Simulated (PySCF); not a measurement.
## ³³S chemical shifts

- geometry from GFN2-xTB
- PBE0/pcSseg-1 with gauge-including orbitals
- program: PySCF 2.14
- relativity neglected, one conformer, no solvent, one averaged value for each set of equivalent atoms

Shieldings were converted by a linear fit to measured shifts: ³³S (scatter 33.3 ppm rms vs sulfate, solution or neat liquid). A few per cent of atoms miss by over 2 rms, more outside the fitted compound classes.

Question: Give the ³³S shifts of `C=C1[Si@@H](O)[Si@@H]([SiH3])C[S@@]1=O`, `CC(C)[C@@H]1CC[P@@H]1=S`.

Answer: 
```tsv
compound	environment	δ (ppm)
C=C1[Si@@H](O)[Si@@H]([SiH3])C[S@@]1=O	sulfoxide sulfur	20
CC(C)[C@@H]1CC[P@@H]1=S	sulfur bonded to P	-484
```

Question: Match the shifts 29, -58, -222, -522 ppm to `C=Cc1nc(F)cs1`, `C[C@@H]1CCC[P@@]1(C)=S`, `O=[S@@]1CC[C@@H](CC(F)(F)F)C1`, `N#CC1=CSC[C@@H]1F`.

Answer: 29: O=[S@@]1CC[C@@H](CC(F)(F)F)C1 (sulfoxide sulfur); -58: C=Cc1nc(F)cs1 (aromatic ring sulfur); -222: N#CC1=CSC[C@@H]1F (sulfide sulfur); -522: C[C@@H]1CCC[P@@]1(C)=S (sulfur bonded to P).

Cost: 6 timed runs behind this (PBE0/pcSseg-1 NMR shielding; inputs of 12 to 21 atoms) took 20 s to 1.8 min of wall time each (median 69 s), on one thread of various Arm Neoverse and Intel Xeon processors (where recorded). Some hosts were shared with other jobs, which can slow a run.
